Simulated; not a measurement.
Reactions of Ge₂H₈O₂Si, SMILES `[OH][Ge]([OH])([SiH3])[GeH3]`.

Isolated molecules relaxed with PBE0-D4/def2-TZVP; ΔE leaves out vibrations. CCSD(T)/CBS is the MP2 limit (def2-TZVPP, def2-QZVPP) plus CCSD(T) − MP2 in def2-TZVPP, frozen cores. Functionals use def2-TZVPP. def2 core potentials past Kr. For Br, Ga, Ge, In outer-core shells are correlated without core-valence functions, which leaves a few kJ/mol of doubt a bond. Scalar relativity is left out up to krypton. Each species was taken in one conformer, which may not be the lowest. Close contacts that the SMILES don't draw, and that count in the energies: Br···B 2.47 Å in `CBCBr`; Br···B 2.29 Å in `[SiH3]BCBr`.

```
                                                                                                         reaction  ωB97M-V (kJ/mol)  CCSD(T)/CBS(def2) (kJ/mol)
                `[OH][Ge]([OH])([SiH3])[GeH3]` + `[OH][GeH2][F]` → `[F][GeH2][O][GeH3]` + `[OH][GeH]([OH])[SiH3]`                 1                           1
`[OH][Ge]([OH])([SiH3])[GeH3]` + `C[O][Al]([CH3])[F]` → `[CH3][Ge]([OH])([OH])[SiH3]` + `[CH3][Al]([F])[O][GeH3]`              -109                        -114
             `[OH][Ge]([OH])([SiH3])[GeH3]` + `C=CN[SiH2]Cl` → `C=C[N]([GeH3])[SiH2]Cl` + `[OH][GeH]([OH])[SiH3]`                25                          20
      `[OH][Ge]([OH])([SiH3])[GeH3]` + `[F][In]([Cl])[Cl]` → `[F][In]([Cl])[GeH3]` + `[OH][Ge]([OH])([SiH3])[Cl]`               -45                         -41
                       `[OH][Ge]([OH])([SiH3])[GeH3]` + `C=C=C(C)F` → `CC(F)=C=C[SiH3]` + `[OH][GeH]([OH])[GeH3]`                 7                          10
                                `[OH][Ge]([OH])([SiH3])[GeH3]` + CH₃NH₂ → `C[NH][GeH3]` + `[OH][GeH]([OH])[SiH3]`                36                          35
                          `[OH][Ge]([OH])([SiH3])[GeH3]` + `CBCBr` → `[SiH3]BCBr` + `[CH3][Ge]([OH])([OH])[GeH3]`                31                          26
                   `[OH][Ge]([OH])([SiH3])[GeH3]` + `O[SiH](O)O` → `O[SiH](O)[O][GeH3]` + `[OH][GeH]([OH])[SiH3]`                -4                          -2
              `[OH][Ge]([OH])([SiH3])[GeH3]` + `[NH2][GaH][OH]` → `[NH2][GaH][O][SiH3]` + `[OH][GeH]([OH])[GeH3]`               -91                         -88
                                              `[OH][Ge]([OH])([SiH3])[GeH3]` → `[OH][GeH]([OH])[SiH3]` + `[GeH2]`               193                         203
```

Largest T1 diagnostic: 0.014, for `[F][In]([Cl])[Cl]`.

Wall times of runs on species here (3 to 14 atoms): PBE0-D4/def2-TZVPP single point (25 runs), 0.55 to 13 s each on 2 to 4 threads, plus one NVIDIA H100 GPU for 4 of the runs; B97M-V/def2-TZVPP single point (15 runs), 1.7 to 14 s each on 2 to 4 threads; PBE0-D4/def2-TZVP relaxation (25 runs), 2.7 s to 2.4 min each on 2 to 4 threads, plus one NVIDIA H100 GPU for 6 of the runs; PBE0-D4/def2-TZVP vibrational analysis (15 runs), 3 s to 3.6 min each on 2 to 4 threads. They ran on various AMD EPYC, Arm Neoverse and Intel Xeon processors (where recorded). Some hosts and some GPUs were shared, so the times are rough. The program was a development build.
